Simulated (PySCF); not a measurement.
Choosing a molecule for a target property.

Species are written as SMILES; each is one conformer at its optimised geometry, gas phase, non-relativistic unless stated; the electronic structure was computed with PySCF and density fitting.

The conformers computed, where there is a choice (atom-mapped SMILES and torsion angles):
- `[CH3:1][C:2]([CH3:3])([CH3:4])[SiH2:5][CH2:6][NH2:7]`: C1–C2–Si5–C6 -48°, C2–Si5–C6–N7 -55°, H–N7–C6–Si5 179°, H–N7–C6–Si5 -63°
- `[CH2:1]=[C:2]([F:3])[S:4][CH3:5]`: C1–C2–S4–C5 -142°
- `[CH3:1][O:2][SiH:3]([OH:4])[OH:5]`: C1–O2–Si3–O4 68°, H–O4–Si3–O2 76°, H–O5–Si3–O2 20°
- `[CH3:1][S:2]/[CH:3]=[CH:4]\[F:5]`: C1–S2–C3–C4 2°
- `[CH:1]1=[CH:2][Se:3][C@H:4]([CH:5]2[CH2:6][CH2:7]2)[CH2:8]1`: Se3–C4–C5–C6 85°
- `[CH3:1][C:2](=[S:3])[CH2:4][F:5]`: C1–C2–C4–F5 -1°
- `[F:1][CH2:2][C@H:3]1[CH2:4][S:5]1`: F1–C2–C3–C4 83°

Question: Wanted: vertical ionisation energy between 9 eV and 10 eV (ΔSCF CAM-B3LYP/def2-SVPD) and HOMO energy below -8.35 eV (CAM-B3LYP/def2-SVPD), at PBE0-D3(BJ)/def2-SVP geometries. Which candidate meets both?
A. `C[C@@H]1S[C@H]1F`
B. `CO[SiH](O)O`
C. `C=C(F)SC`
D. `NC[SiH2]C(C)(C)C`
E. `CS/C=C\F`
F. `C1=C[Se][C@H](C2CC2)C1`

Answer: A. Computed values:
```csv
species,vertical ionisation energy,HOMO energy
C1=C[Se][C@H](C2CC2)C1,7.70 eV,-6.97 eV
CS/C=C\F,8.40 eV,-7.49 eV
C=C(F)SC,8.88 eV,-7.98 eV
NC[SiH2]C(C)(C)C,9.05 eV,-8.29 eV
C[C@@H]1S[C@H]1F,9.40 eV,-8.42 eV
CO[SiH](O)O,10.96 eV,-9.96 eV
```

Question: Wanted: lowest triplet excitation (Tamm–Dancoff) above 5 eV (TDA CAM-B3LYP/def2-SVPD) and electronic spatial extent ⟨r²⟩ about the centre of nuclear charge below 1000 bohr² (CAM-B3LYP/def2-SVPD), at PBE0-D3(BJ)/def2-SVP geometries. Which candidate meets both?
A. `CC(C)(C)[SiH2]CN`
B. `C[C@@H]1S[C@H]1F`
C. `C(CF)(C)=S`
D. `CO[SiH](O)O`
E. `C=C(SC)F`
F. `C1=C[Se][C@H](C2CC2)C1`

Answer: D. Computed values:
```
               species  lowest triplet excitation (Tamm–Dancoff)  electronic spatial extent ⟨r²⟩ about the centre of nuclear charge
            C(CF)(C)=S                                   2.18 eV                                                          589 bohr²
C1=C[Se][C@H](C2CC2)C1                                   3.60 eV                                                         1383 bohr²
              C=C(SC)F                                   3.95 eV                                                          540 bohr²
      C[C@@H]1S[C@H]1F                                   4.59 eV                                                          520 bohr²
      CC(C)(C)[SiH2]CN                                   5.83 eV                                                         1148 bohr²
           CO[SiH](O)O                                   7.61 eV                                                          572 bohr²
```

Question: Wanted: smallest rotational constant between 2.1 GHz and 2.6 GHz (PBE0-D3(BJ)/def2-SVP) and dipole moment above 2 D (CAM-B3LYP/def2-SVPD), at PBE0-D3(BJ)/def2-SVP geometries. Which candidate meets both?
A. `FC[C@H]1CS1`
B. `CO[SiH](O)O`
C. `c12c([nH]cc2)c(Cl)ccc1`
D. `C[C@@H]1S[C@H]1F`
E. `C[C@@H]1S[C@@H]1F`
F. `CC(C)(C)[SiH2]CN`

Answer: D. Computed values:
```
               species  smallest rotational constant  dipole moment
c12c([nH]cc2)c(Cl)ccc1                     0.703 GHz         1.55 D
      CC(C)(C)[SiH2]CN                     1.268 GHz         1.21 D
           FC[C@H]1CS1                     2.031 GHz         0.41 D
           CO[SiH](O)O                     2.249 GHz         1.75 D
      C[C@@H]1S[C@H]1F                     2.406 GHz         2.41 D
     C[C@@H]1S[C@@H]1F                     2.719 GHz         2.13 D
```

Question: Wanted: static isotropic polarisability above 100 au (CAM-B3LYP/def2-SVPD) and lowest singlet excitation below 4.6 eV (TDDFT CAM-B3LYP/def2-SVPD), at PBE0-D3(BJ)/def2-SVP geometries. Which candidate meets both?
A. `C[C@@H]1S[C@H]1F`
B. `CC(C)(C)[SiH2]CN`
C. `C=C(F)SC`
D. `C1=C[Se][C@H](C2CC2)C1`
E. `CO[SiH](O)O`

Answer: D. Computed values:
```csv
species,static isotropic polarisability,lowest singlet excitation
CO[SiH](O)O,49.3 au,7.82 eV
C[C@@H]1S[C@H]1F,56.7 au,5.02 eV
C=C(F)SC,60.9 au,5.39 eV
CC(C)(C)[SiH2]CN,98.4 au,6.12 eV
C1=C[Se][C@H](C2CC2)C1,104.5 au,4.22 eV
```

Wall time of the runs with 10 to 22 atoms in the input: PBE0-D3(BJ)/def2-SVP geometry optimisation (6 runs), 12 s to 2.6 min each; TDDFT CAM-B3LYP/def2-SVPD (10 runs), 27 s to 8.3 min each. They ran on one thread of Arm Neoverse N1 (where recorded). This isn't a like-for-like benchmark. Some hosts were shared with other jobs, which can slow a run.
